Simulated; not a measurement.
Problem. The mean radii <r> (bohr) of the occupied orbitals of an atom or ion are listed with their occupations. Method: non-relativistic Kohn-Sham, PBE, spin-polarised, spherical densities, point nucleus; computed with a radial shooting solver on a logarithmic mesh with Libxc functionals.

| orbital | occ. | <r> |
|---|---|---|
| 1s up | 1 | 0.01575 |
| 1s down | 1 | 0.01575 |
| 2s up | 1 | 0.06580 |
| 2s down | 1 | 0.06580 |
| 2p up | 3 | 0.05546 |
| 2p down | 3 | 0.05546 |
| 3s up | 1 | 0.1633 |
| 3s down | 1 | 0.1633 |
| 3p up | 3 | 0.1547 |
| 3p down | 3 | 0.1547 |
| 3d up | 5 | 0.1338 |
| 3d down | 5 | 0.1338 |
| 4s up | 1 | 0.3457 |
| 4s down | 1 | 0.3456 |
| 4p up | 3 | 0.3443 |
| 4p down | 3 | 0.3442 |
| 4d up | 5 | 0.3388 |
| 4d down | 5 | 0.3387 |
| 4f up | 7 | 0.3222 |
| 4f down | 7 | 0.3221 |
| 5s up | 1 | 0.7022 |
| 5s down | 1 | 0.7004 |
| 5p up | 3 | 0.7278 |
| 5p down | 3 | 0.7257 |
| 5d up | 5 | 0.7938 |
| 5d down | 5 | 0.7905 |
| 6s up | 1 | 1.415 |
| 6s down | 1 | 1.425 |
| 5f up | 5 | 0.9904 |
| 6p up | 2 | 1.510 |

Name the element and its charge. Open shells, if any, are filled with parallel spins first.

Solution. Z = 96, curium, charge +9: Cm9+ in [Hg] 5f5 6p2. The 1s radius gives Z: for a bare nucleus <r> = 1.5/Z, 0.01562 bohr for Z = 96, and screening makes it slightly larger (0.01575 here). The occupations add up to 87, and the charge is Z minus that.

Time and hardware: the run behind this took 0.27 s (wall time) on one thread (processor not recorded).
